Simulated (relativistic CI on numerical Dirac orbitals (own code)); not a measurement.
Method of calculation: Dirac-Coulomb-Breit CI, separate exchange-only KLI orbitals for each configuration, QED by a radiative potential, unscaled Slater integrals (own radial code, finite nucleus).

The strongest absorption lines from the ground level of an ion, among the configurations computed and to levels below about 47600 eV (vacuum wavelength in nm, gf): 0.02704 (0.19), 0.02809 (0.0068), 0.03289 (0.066), 0.03323 (0.72), 0.03670 (0.28), 0.03742 (0.024), 0.04603 (6.4e-05), 0.08993 (0.64).

(1) Which ion is it?
A. Bk91+
B. Mc109+
C. Mc111+
D. Sg100+

## Answers

(1) B. Mc109+ has 6 electrons and the ground level 2s2 2p2 3P_0; the strongest line goes to 2s2 2p 3d 3D°_1. The pattern of lines fixes the number of electrons, and along that sequence the line energies rise steadily with the charge (about as its square where n changes within one kind of shell, about linearly where n is kept but much faster in heavy ions where fine structure, which grows about as Z⁴, sets the gap, and irregularly where shells cross), which fixes Z. Configurations outside the model, such as inner-shell arrays, can give stronger lines. At this charge energies of transitions that change n are usually good to better than 1 %, and those within a shell (Δn = 0) to a few per cent.

LS names give the leading component of a level, which can be under half, so a name can repeat, a term be missing and a line seem to break the LS rules.

Cost: the run behind this took 0.68 s of wall time on one thread (processor not recorded).
